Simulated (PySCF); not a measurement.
## Structure and specific rotation at 589.3 nm (origin-invariant length gauge)

Method: TDDFT CAM-B3LYP/def2-SVPD circular dichroism and optical rotation, one conformer, gas phase (PySCF). Geometry: GFN2-xTB.

Each molecule in one low-energy conformer. The parent is F[C@@H]([SiH3])[C@@H]1CC[SiH2]1.

The molecule is flexible and this is one conformer; a measurement averages over conformers.

Q: How does the specific rotation at 589.3 nm (origin-invariant length gauge) change along this series?
- F[C@@H]([SiH3])[C@@H]1CC[SiH2]1 (base)
- F[C@H]([SiH3])[C@@H]1CC[SiH2]1 (diastereomer)

A: 
```csv
molecule,[α]589 (deg dm⁻¹ (g/mL)⁻¹),S1 (eV),"R(S1), velocity form (10⁻⁴⁰ esu² cm²)"
F[C@@H]([SiH3])[C@@H]1CC[SiH2]1,+175.5,6.89,+5.8
F[C@H]([SiH3])[C@@H]1CC[SiH2]1,+99.4,6.97,-9.5
```
The specific rotation at 589.3 nm (origin-invariant length gauge) is lowest for F[C@H]([SiH3])[C@@H]1CC[SiH2]1 and highest for F[C@@H]([SiH3])[C@@H]1CC[SiH2]1.

Of two timed runs behind this (inputs of 18 atoms), the shorter needed 69 s of wall time and the longer 2.1 min, on one thread of AMD EPYC 9R45 or Arm Neoverse V2. The hosts were shared, so the times are rough.
